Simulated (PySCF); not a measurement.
## Potential energy of ThS along the bond

Set-up: Th ANO-RCC-VDZP, S ANO-RCC-VDZP; spin-free X2C with a Gaussian nucleus (PySCF 2.14). Energies in eV from Th (6d2 7s2) + S in their ground configurations at the same level. State: singlet, about 0.2 electrons in the 5f shell (Mulliken).

All columns are PBE. A positive dipole means Th(−)S(+).

```tsv
R (Å)	E (eV)	μ (D)	Mulliken charge on Th (basis-dependent)	HOMO (eV)	LUMO (eV)	Mayer bond order	⟨S²⟩
2.131	-5.631	-2.89	0.02	-4.07	-2.98	2.90	0.00
2.226	-6.277	-3.44	0.08	-4.17	-3.13	2.79	0.00
2.297	-6.517	-3.83	0.12	-4.24	-3.24	2.72	0.00
2.368	-6.599	-4.20	0.16	-4.31	-3.35	2.66	0.00
2.439	-6.561	-4.56	0.20	-4.38	-3.46	2.60	0.00
2.534	-6.371	-5.00	0.24	-4.46	-3.59	2.54	0.00
2.652	-5.986	-5.51	0.29	-4.56	-3.74	2.47	0.00
2.794	-5.401	-6.04	0.34	-4.66	-3.90	2.41	0.00
```

A fit through these points gives, at Re = 2.378 Å, μ = -4.25 D and dμ/dR = -5.08 D/Å; the reduced mass is 28.1 u.

Q: How strong is the fundamental in the double-harmonic approximation, I = 42.26·(dμ/dR)²/μred km/mol?

A: I = 42.26·(-5.08)²/28.1 = 38.8 km/mol at PBE.

Spin–orbit coupling is left out, which matters for elements this heavy, above all for dissociation energies.
